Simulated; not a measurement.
Geometry (Å), basis def2-TZVPPD:
```xyz
2

I      0.00000     0.00000    -0.02992
H      0.00000     0.00000     1.58554
```

Output of a run of the program:

```
WARN dft: RAYON_NUM_THREADS=1 ignored (pool sized by the plan → 1); use --threads N
Functional definition: HF
integrals: 0.08 GiB planned
617 factors; integrals over basis functions are off by at most 1.5e-3 eV
mean field: 0.15 GiB planned
mean field evaluation 1: about -8083.2385 eV, gradient 7.4e0 eV
mean field evaluation 2: about -8083.2447 eV, gradient 7.4e0 eV
mean field evaluation 4: about -8083.7965 eV, gradient 1.3e0 eV
mean field evaluation 8: about -8083.8254 eV, gradient 4.6e-3 eV
mean field evaluation 16: about -8083.7885 eV, gradient 1.3e0 eV
mean field evaluation 32: about -8083.8218 eV, gradient 4.2e-1 eV
mean field evaluation 64: about -8081.5145 eV, gradient 7.2e-1 eV
mean field evaluation 96: about -8081.6707 eV, gradient 4.9e0 eV
mean field evaluation 128: about -8080.9767 eV, gradient 2.9e-1 eV
mean field -8083.82536461 eV, -297.0751027357 hartree, gradient 3.0e-6 eV, S^2 2.018466; 5 other end points of the search recorded, 0 dependent functions left out
determinant -8083.82536461 eV, -297.0751027357 hartree, with singles and doubles -8088.02167039 eV, -297.2293141287 hartree
determinant -8081.54013045 eV, -296.9911219295 hartree, with singles and doubles -8085.55877178 eV, -297.1388042742 hartree
determinant -8081.51732003 eV, -296.9902836618 hartree, with singles and doubles -8085.75600078 eV, -297.1460523065 hartree
determinant -8080.93378522 eV, -296.9688391532 hartree, with singles and doubles -8084.93566644 eV, -297.1159055754 hartree
9 core orbitals not correlated
reference -8083.82536461 eV, -297.0751027357 hartree; 5, 3 occupied and 62, 64 virtual orbitals, 617 factors
second order -3.58578890 eV of doubles, -0.00000000 eV of singles
coupled cluster: 0.22 GiB planned
cycle   1  -4.16678058 eV  change   -2.0e-1 eV  update   1.4e-2
cycle   2  -4.17412761 eV  change   -7.3e-3 eV  update   3.8e-3
cycle   3  -4.17542630 eV  change   -1.3e-3 eV  update   1.6e-3
cycle   4  -4.17587197 eV  change   -4.5e-4 eV  update   6.8e-4
cycle   5  -4.17586110 eV  change    1.1e-5 eV  update   2.9e-4
cycle   6  -4.17586642 eV  change   -5.3e-6 eV  update   1.1e-4
cycle   7  -4.17587479 eV  change   -8.4e-6 eV  update   4.7e-5
cycle   8  -4.17587718 eV  change   -2.4e-6 eV  update   2.3e-5
cycle   9  -4.17587947 eV  change   -2.3e-6 eV  update   1.1e-5
cycle  10  -4.17588033 eV  change   -8.6e-7 eV  update   4.1e-6
perturbative correction -0.13421155 eV, -0.0049321836 hartree
Total energy: -8088.13545649 eV, -297.2334956908 hartree
```

### Question
Write an input that produces this run.

### Answer
S² near 2 and the 5, 3 occupied orbitals mark a triplet, an excited state of HI, whose ground state is a closed-shell singlet. Several inputs could match; the one computed here: 
```yaml
crystal:
  periodic: [false, false, false]
  atoms:
    - {symbol: I, position_ang: [-0.00000000, -0.00000000, -0.02991592]}
    - {symbol: H, position_ang: [0.00000000, 0.00000000, 1.58554378]}
basis:
  gaussian:
    orbitals: def2-TZVPPD.json
magnetization: {spin_polarized: true, initial_magnetization: 2}
correlation: {method: ccsd_t, electrons: outside_noble_gas}
``` A basis named .json is the Basis Set Exchange file of that set.

Keys are those of the program.
